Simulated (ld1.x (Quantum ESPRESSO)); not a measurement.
Building the ultrasoft potential for praseodymium (Pr) (PBE, scalar-relativistic).

Input for ld1.x (Quantum ESPRESSO) 7.5:

```
&input
   title='Pr', zed=59., rel=1, dft='PBE', iswitch=3,
   config='[Xe] 4f3 5d0 6s1 6p0',
   nld=4, rlderiv=5.10, eminld=-3.0, emaxld=5.0, deld=0.02
 /
 &inputp
   pseudotype=3, tm=.true., lloc=-1, rcloc=0.90,
   nlcc=.false.,
   which_augfun='PSQ', rmatch_augfun=0.75,
   file_pseudopw='Pr.UPF', file_wfcaegen='ae.wfc', file_wfcncgen='nc.wfc', file_beta='beta', file_chi='chi', file_wfcusgen='us.wfc'
 /
8
6S  1  0   1.00   0.00  2.70  3.60  0.0
6S  1  0   0.00   4.05  2.70  3.60  0.0
6P  2  1   0.00   0.00  3.70  4.70  0.0
6P  2  1   0.00   0.35  3.70  4.70  0.0
5D  3  2   0.00   0.00  0.75  0.85  0.0
5D  3  2   0.00   4.55  0.75  0.85  0.0
4F  4  3   3.00   0.00  1.30  1.80  0.0
4F  4  3   0.00   4.50  1.30  1.80  0.0
 &test
   configts(1)='4f3 5d0 6s1 6p0'
 /
```

Command:

```bash
ld1.x < Pr.in > Pr.out
```

The program printed (shortened: banner, matrices, multipoles, cross overlaps and the repeated all-electron block are left out):

```
[... start of the log left out ...]
     s(2P/2P) =  1.000000  <r> =   0.0905  <r2> =    0.0100  r(max) =   0.0705
     s(3S/3S) =  1.000000  <r> =   0.2723  <r2> =    0.0847  r(max) =   0.2491
     s(3P/3P) =  1.000000  <r> =   0.2704  <r2> =    0.0848  r(max) =   0.2429
     s(4S/4S) =  1.000000  <r> =   0.6225  <r2> =    0.4372  r(max) =   0.5755
     s(4P/4P) =  1.000000  <r> =   0.6595  <r2> =    0.4945  r(max) =   0.6050
     s(3D/3D) =  1.000000  <r> =   0.2475  <r2> =    0.0722  r(max) =   0.2014
     s(5S/5S) =  1.000000  <r> =   1.5074  <r2> =    2.5550  r(max) =   1.3464
     s(5P/5P) =  1.000000  <r> =   1.7621  <r2> =    3.5235  r(max) =   1.5257
     s(4D/4D) =  1.000000  <r> =   0.7274  <r2> =    0.6141  r(max) =   0.6360
     s(4F/4F) =  1.000000  <r> =   1.1747  <r2> =    1.9371  r(max) =   0.6942
     s(5D/5D) =  1.000000  <r> =   2.9022  <r2> =   10.0067  r(max) =   2.1923
     s(6S/6S) =  1.000000  <r> =   4.0806  <r2> =   18.6846  r(max) =   3.6145
     s(6P/6P) =  1.000000  <r> =   5.1533  <r2> =   29.7944  r(max) =   4.5266

     ------------------------ End of All-electron run ------------------------

     --------------------- Generating US pseudopotential ---------------------

      Generating local potential from pseudized AE potential:
      Matching radius rcloc =   0.9000

      Local pseudo, rcloc= 0.903 Estimated cut-off energy=    30.15 Ry
      Wfc-us  6S rcutus= 3.570  Estimated cut-off energy=     9.67 Ry
      Wfc-us  6S rcutus= 3.570  Estimated cut-off energy=     4.52 Ry
      Wfc-us  6P rcutus= 4.700  Estimated cut-off energy=     3.42 Ry
      Wfc-us  6P rcutus= 4.700  Estimated cut-off energy=     5.40 Ry
      Wfc-us  5D rcutus= 0.859  Estimated cut-off energy=   203.17 Ry
      Wfc-us  5D rcutus= 0.859  Estimated cut-off energy=   247.03 Ry
      l=   2 integral=    0.000005521 r(ikk)     0.972838255

 %%%%%%%%%%%%%%%%%%%%%%%%%%%%%%%%%%%%%%%%%%%%%%%%%%%%%%%%%%%%%%%%%%%%%%%%%%%%%%
     Error in routine compute_chi (1):
     chi too large beyond r_c
 %%%%%%%%%%%%%%%%%%%%%%%%%%%%%%%%%%%%%%%%%%%%%%%%%%%%%%%%%%%%%%%%%%%%%%%%%%%%%%

     stopping ...
```

The run stopped because the function χ = (ε − T − V_loc)φ does not vanish beyond the cutoff radius.

The run took about 0.17 s on one core of a shared server CPU.
